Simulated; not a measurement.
Consider the hydrogenolysis of a Zn–S bond: `[CH3][Zn][S][SiH3]` + H₂ → `[CH3][ZnH]` + `[SiH3]S`.

Computed with an electronic-structure code on PBE0-D4/def2-TZVP structures; ΔE is electronic, products minus reactants. CBS: MP2 limit from def2 TZ/QZ plus the TZ coupled-cluster correction, frozen cores. This one scheme is used for every species. Functionals use def2-TZVPP. HSE06 is defined as in plane-wave codes. Scalar relativity is left out up to krypton. One conformer a species, not always the lowest.

```tsv
level	ΔE (kJ/mol)	difference from CCSD(T)/CBS
HSE06-D4	92.1	-6.9
CAM-B3LYP-D4	82.4	-16.6
ωB97X-V	87.1	-11.9
ωB97M-V	87.5	-11.5
PBE-QIDH	94.3	-4.7
r2SCAN	94.0	-5.0
HSE06	87.5	-11.5
HF/def2-SVP	78.2	-20.8
MP2/def2-SVP	95.2	-3.8
MP2/def2-TZVPP	100.0	1.0
CCSD(T)/CBS	99.0	0
```

Largest T1 diagnostic among the species: 0.014.

The D4 term adds +8.3 kJ/mol with B3LYP and +4.7 kJ/mol with PBE0; it sums over pairs of atoms, weighted by their polarisabilities, and B3LYP, whose exchange is more repulsive, gets the larger term. In def2-TZVPP, CCSD(T) changes the Hartree–Fock value by +10.4 kJ/mol (the triples alone add +4.5 kJ/mol) and MP2 changes it by +21.5 kJ/mol.

B3LYP here is the variant with VWN-RPA as its local correlation; programs differ in this.

CCSD(T)/CBS has its own doubt, a few kJ/mol, so smaller differences from it don't rank the levels.

Wall-clock times of runs on species here (2 to 10 atoms): CCSD(T)/def2-SVP single point (2 runs), 0.1 to 0.45 s each on 2 threads; PBE0-D4/def2-TZVP vibrational analysis (4 runs), 0.15 s to 1.7 min each on 2 to 4 threads. They ran on Arm Neoverse V2 or Intel Xeon Platinum 8488C (where recorded). Some hosts were shared, so the times are rough. The program was a development build.
